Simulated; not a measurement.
Reactions of H2MgS (`[MgH][SH]`).

Gas-phase electronic energies from the program, PBE0-D4/def2-TZVP geometries. CCSD(T)/CBS is the MP2 limit (def2-TZVPP, def2-QZVPP) plus CCSD(T) − MP2 in def2-TZVPP, frozen cores. This one scheme is used for every species, atoms too. DFT in def2-TZVPP. No spin–orbit coupling; open shells (•) take unrestricted orbitals. Spin–orbit coupling would lower the free atoms: a little for Cl. For Br, Ga, Mg outer-core shells are correlated without core-valence functions, so the limit isn't a true one: a few kJ/mol of doubt a bond, and 10 to 20 or more in all where bonds break to atoms. Scalar relativity is left out up to krypton. One conformer a species, not always the lowest.

| reaction | ωB97X-V (kJ/mol) | PBE0-D4 (kJ/mol) |
| --- | --- | --- |
| `[MgH][SH]` + `OCO[SiH2]O` → `[OH][MgH]` + `OCO[SiH2]S` | 54 | 54 |
| `[MgH][SH]` + `N[SiH]1C[SiH2]1` → `[NH2][MgH]` + `S[SiH]1C[SiH2]1` | 61 | 59 |
| `[MgH][SH]` + Cl• → `[Mg][SH]`• + HCl | -139 | -160 |
| `[MgH][SH]` + `BCOC` → `C[O][Mg][SH]` + `BC` | -190 | -189 |
| `[MgH][SH]` + `[F][Ga]([Cl])[Cl]` → `[SH][Mg][Cl]` + `[F][GaH][Cl]` | -98 | -96 |
| `[MgH][SH]` + HBr → `[MgH][Br]` + H₂S | -82 | -78 |

Give the CCSD(T)/CBS values in the same order. (An estimate is asked.)

The calculation gave: 51, 56, -138, -208, -103, -79 kJ/mol.

Largest T1 diagnostic: 0.013, for `[F][GaH][Cl]`.

Wall-clock times of runs on species here (2 to 11 atoms): PBE0-D4/def2-TZVPP single point (18 runs), 0.2 to 4.5 s each; MP2/def2-QZVPP single point (8 runs), 2.6 to 29 s each. They ran on 2 to 4 threads of various AMD EPYC, Arm Neoverse and Intel Xeon processors (where recorded). Some hosts were shared with other jobs. The program was a development build.
